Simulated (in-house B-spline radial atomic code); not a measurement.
Values are calculated unless marked as measured or tabulated.
From levels and matrix elements to observables: Sg95+

One electron outside the [He] 2s2 2p6 core, from an all-electron radial atomic-structure program (B-spline basis): Brueckner orbitals with a screened correlation potential on Dirac-Hartree-Fock, Breit and QED terms for the lowest states, dipole elements in length form with static core polarisation. The core's own polarisability, by RPA, is 8.114e-06 bohr³.

| state | removal energy (cm⁻¹) | size of the reduced dipole element to 3s1/2 (a.u.) |
| --- | --- | --- |
| 3s1/2 | 141407889 | - |
| 4s1/2 | 75620258 | - |
| 3p1/2 | 139084913 | 0.08403 |
| 3p3/2 | 120861780 | 0.1296 |
| 4p1/2 | 74683811 | 0.03686 |
| 4p3/2 | 67249190 | 0.02065 |

Use R = 109737.3 cm⁻¹, 1 hartree = 219474.6 cm⁻¹, c = 137.036 and 1 a.u. of rate = 4.1341e16 s⁻¹.

(1) Find the quantum defects of the two s states and predict 5s1/2.

(2) What are the wavelength, oscillator strength and rate of 3s1/2–3p3/2?

Results:

(1) With n* = 96 √(R/E): 3s1/2 has n* = 2.6743, δ = 0.3257; 4s1/2 has n* = 3.6570, δ = 0.3430. Ritz's form δ = δ0 + b/n*² gives b = -0.266, δ0 = 0.3628, so with n* ≈ 5 − 0.3430, δ = 0.3506 and E = R × 96²/(5 − 0.3506)² = 46784086 cm⁻¹. The program finds 46908573 cm⁻¹. In so highly charged an ion δ holds relativistic, Breit and QED shifts that Ritz's form doesn't follow, and the higher level lacks the last two.

(2) ΔE = 20546109 cm⁻¹ = 93.61496 hartree, λ = 0.48671 nm in vacuum. f = (2/3) ΔE D²/(2j + 1 of the lower state) = (2/3) × 93.61496 × 0.1296²/2 = 0.5241. A = (4/3) ΔE³ D²/(c³ (2j' + 1)) = 1.7849e-03 a.u. = 7.379e+13 s⁻¹, a partial lifetime of 1.355e-05 ns.

Timing: the calculation behind this took 24 s (wall time) on one thread (processor not recorded).
